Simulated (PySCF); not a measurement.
A PySCF script (with the pyscf-properties extension) for the NMR shieldings of SMILES O=c1ccocc1Br, C₅H₃BrO₂, on a GFN2-xTB geometry:

```python
import basis_set_exchange as bse
import numpy as np
from pyscf import gto, dft
from pyscf.prop import nmr

atoms = """
O     0.619845    2.364942    0.029561
C     0.271299    1.205320    0.013012
C    -1.115506    0.742028   -0.014360
C    -1.419994   -0.564907   -0.031620
O    -0.512702   -1.551027   -0.027095
C     0.782393   -1.207968   -0.001212
C     1.206732    0.069321    0.018905
Br    3.048910    0.464762    0.056304
H    -1.890209    1.490584   -0.019500
H    -2.430527   -0.948270   -0.051657
H     1.445184   -2.062116    0.001697
"""
names = dict.fromkeys(["O", "C", "Br", "H"], "pcSseg-1")
basis = {el: gto.basis.parse(bse.get_basis(n, elements=[el], fmt="nwchem")) for el, n in names.items()}
mol = gto.M(atom=atoms, basis=basis, charge=0, verbose=0)
mf = dft.RKS(mol, xc="PBE0")
mf.grids.level = 2
mf.grids.alignment = dft.numint.BLKSIZE   # the property module wants whole blocks of grid points
mf.conv_tol = 1e-9
mf.kernel()

calc = nmr.RKS(mf)   # GIAO
C = mf.mo_coeff
Co = C[:, mf.mo_occ > 0]
resp = mf.gen_response(singlet=True, hermi=2)
def vind(x):   # induced exchange potential for any number of trial vectors
    d = np.einsum("pi,xij,qj->xpq", C, 2 * x.reshape(-1, C.shape[1], Co.shape[1]), Co, optimize=True)
    return np.einsum("xpq,pi,qj->xij", resp(d - d.transpose(0, 2, 1)), C, Co, optimize=True).ravel()
mo1, _ = nmr.rhf.solve_mo1(calc, with_cphf=vind)
sigma = calc.kernel(mo1)
for i, s in enumerate(sigma):   # ppm
    w = np.linalg.eigvalsh((s + s.T) / 2)
    print("%2d %-2s iso %8.1f  s11 %8.1f  s22 %8.1f  s33 %8.1f" % (i, mol.atom_pure_symbol(i), w.mean(), *w))
```

**Question.** What are the results?

**Answer.** 
```
 0 O  iso   -210.9  s11   -711.8  s22   -282.8  s33    361.9
 1 C  iso     15.0  s11    -77.0  s22      6.9  s33    115.1
 2 C  iso     62.4  s11    -29.1  s22     72.5  s33    143.7
 3 C  iso     27.1  s11    -75.6  s22     48.7  s33    108.3
 4 O  iso     97.1  s11    -34.8  s22     -8.8  s33    334.9
 5 C  iso     28.2  s11    -71.5  s22     57.1  s33     98.9
 6 C  iso     44.7  s11    -32.3  s22     59.1  s33    107.1
 7 Br iso   2179.6  s11   1689.5  s22   1994.8  s33   2854.4
 8 H  iso     25.2  s11     23.5  s22     24.7  s33     27.5
 9 H  iso     23.9  s11     20.5  s22     24.9  s33     26.4
10 H  iso     23.6  s11     18.5  s22     22.9  s33     29.3
```

These numbers come from an equivalent density-fitted implementation of the same equations, which agrees with the script to about 0.01 ppm for H and up to a few tenths of a ppm for heavy atoms, so last digits may differ.

Relativistic effects, spin–orbit coupling among them, are left out; they matter for Br and for the light atoms bonded to it.

Size and cost of the density-fitted run: 175 basis functions, 32 s wall time on 1 thread of an Arm Neoverse V1, shared host; peak memory 0.86 GiB.
